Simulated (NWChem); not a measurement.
Species: AlH₅SO; SMILES of its parts S.[OH][AlH2]

```xyz
8

Al     0.6822    -0.9444    -0.0096
H      1.4593    -1.0821    -1.3962
H      1.4341    -0.8770     1.3917
O     -0.9768    -1.4564     0.0501
H     -1.3720    -2.0004    -0.6333
S     -0.0783     1.5726    -0.0574
H     -1.3029     0.9946    -0.0034
H     -0.0194     1.7308     1.2835
```
Atoms are numbered in this order, from 1.

The geometry was optimised at PBE0/def2-SVP.

**Question.** List the 6 lowest vertical singlet excitations and the 6 lowest triplet ones from BHandHLYP/6-31+G* (spherical d), TDA (NWChem).

**Answer.** 
```tsv
state	energy (eV)	oscillator strength	leading excitation (squared amplitude)
S1	6.71	0.015	HOMO−1 → LUMO+2 (0.29)
S2	6.90	0.008	HOMO → LUMO (0.46)
S3	7.02	0.009	HOMO → LUMO+1 (0.57)
S4	7.25	0.044	HOMO−1 → LUMO (0.58)
S5	7.55	0.046	HOMO → LUMO+2 (0.30)
S6	7.67	0.025	HOMO−1 → LUMO+1 (0.56)
T1	6.22	spin-forbidden	HOMO−1 → LUMO+2 (0.35)
T2	6.55	spin-forbidden	HOMO → LUMO (0.33)
T3	6.62	spin-forbidden	HOMO → LUMO+1 (0.34)
T4	6.89	spin-forbidden	HOMO → LUMO (0.26)
T5	7.26	spin-forbidden	HOMO−1 → LUMO+1 (0.57)
T6	7.32	spin-forbidden	HOMO → LUMO+3 (0.35)
```
